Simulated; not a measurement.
Two members of one family (Series CuX(PH3)), computed with an electronic-structure code in the gas phase. The two geometries come from different levels. Binding counts from free atoms in the multiplicity of their measured ground term, without zero-point energy. Names give formal oxidation states. A dash marks a value that wasn't run or was left out as unsound. The structures are stationary points that may keep the symmetry of their start.

First: Cu(PH3)(NCS) (singlet, charge 0, PBE-D4/def2-SVP geometry).

```csv
atom,x (Å),y (Å),z (Å)
Cu1,-0.019,-0.020,-0.159
P2,0.217,0.224,1.962
H3,-0.748,-0.353,2.850
H4,0.235,1.541,2.523
H5,1.394,-0.277,2.603
N6,-0.215,-0.224,-1.938
C7,-0.345,-0.357,-3.128
S8,-0.518,-0.533,-4.714
```

```json
{"level": "PBE-D4/def2-SVP", "HOMO (eV)": "-4.65", "LUMO (eV)": "-1.73", "gap (eV)": "2.91", "vertical IE (eV)": "–", "vertical triplet (eV)": "–", "binding per atom (eV)": "3.66"}
{"level": "PBE-D4/def2-TZVP", "HOMO (eV)": "-4.99", "LUMO (eV)": "-2.16", "gap (eV)": "2.83", "vertical IE (eV)": "7.89", "vertical triplet (eV)": "3.70", "binding per atom (eV)": "3.61"}
{"level": "r2SCAN-D4/def2-TZVP", "HOMO (eV)": "-5.19", "LUMO (eV)": "-1.96", "gap (eV)": "3.22", "vertical IE (eV)": "7.90", "vertical triplet (eV)": "3.78", "binding per atom (eV)": "3.50"}
{"level": "PBE0-D4/def2-SVP", "HOMO (eV)": "-5.65", "LUMO (eV)": "-0.92", "gap (eV)": "4.74", "vertical IE (eV)": "–", "vertical triplet (eV)": "–", "binding per atom (eV)": "3.48"}
{"level": "PBE0-D4/def2-TZVP", "HOMO (eV)": "-5.95", "LUMO (eV)": "-1.35", "gap (eV)": "4.60", "vertical IE (eV)": "7.94", "vertical triplet (eV)": "4.04", "binding per atom (eV)": "3.45"}
```

Metal–donor distances: 1 × P 2.15 Å, 1 × N 1.80 Å.

Second: Cu(PH3)(NH2) (singlet, charge 0, PBE-D4/def2-TZVP geometry).

```xyz
8

Cu   -0.5330    0.0561   -0.1081
P     1.4633   -0.2907    0.5784
H     2.3179   -1.1100   -0.2122
H     1.7699   -0.8896    1.8372
H     2.3472    0.8185    0.6995
N    -2.2712    0.2991   -0.6083
H    -2.5588    1.2764   -0.7034
H    -2.5354   -0.1597   -1.4832
```

Question: Estimate how these quantities change from the first to the second (second minus first).

Answer: 
| level | Δ HOMO (eV) | Δ LUMO (eV) | Δ gap (eV) | Δ vertical IE (eV) | Δ vertical triplet (eV) | Δ binding per atom (eV) |
| --- | --- | --- | --- | --- | --- | --- |
| PBE-D4/def2-SVP | 1.05 | 0.87 | -0.19 | – | – | -0.79 |
| PBE-D4/def2-TZVP | 0.81 | 0.78 | -0.03 | -0.40 | -0.04 | -0.74 |
| r2SCAN-D4/def2-TZVP | 0.85 | 0.80 | -0.05 | -0.56 | -0.17 | -0.68 |
| PBE0-D4/def2-SVP | 0.94 | 0.88 | -0.05 | – | – | -0.73 |
| PBE0-D4/def2-TZVP | 0.69 | 0.81 | 0.12 | -0.60 | -0.31 | -0.69 |

Metal–donor distances: 1 × P 2.14 Å, 1 × N 1.83 Å.

Wall time of the runs with 8 atoms in the input: PBE-D4/def2-SVP single point (2 runs), 0.95 to 1.1 s each; PBE0-D4/def2-SVP single point (2 runs), 1.3 to 1.5 s each; PBE-D4/def2-SVP relaxation, 4.9 s; PBE-D4/def2-TZVP single point (6 runs), 1.6 to 21 s each; PBE0-D4/def2-TZVP single point (6 runs), 2.5 to 36 s each; PBE-D4/def2-TZVP relaxation, 12 s; r2SCAN-D4/def2-TZVP single point (6 runs), 3.7 to 95 s each. They ran on 4 threads of Arm Neoverse N1 or Arm Neoverse V2. Launch command: `dft run in.yaml --threads 4 --pin off --events-out ev --progress --plain --max-ram 3916MiB`. Each time covers all that its run computed. The hosts were shared, so the times are rough. The program was a development build.
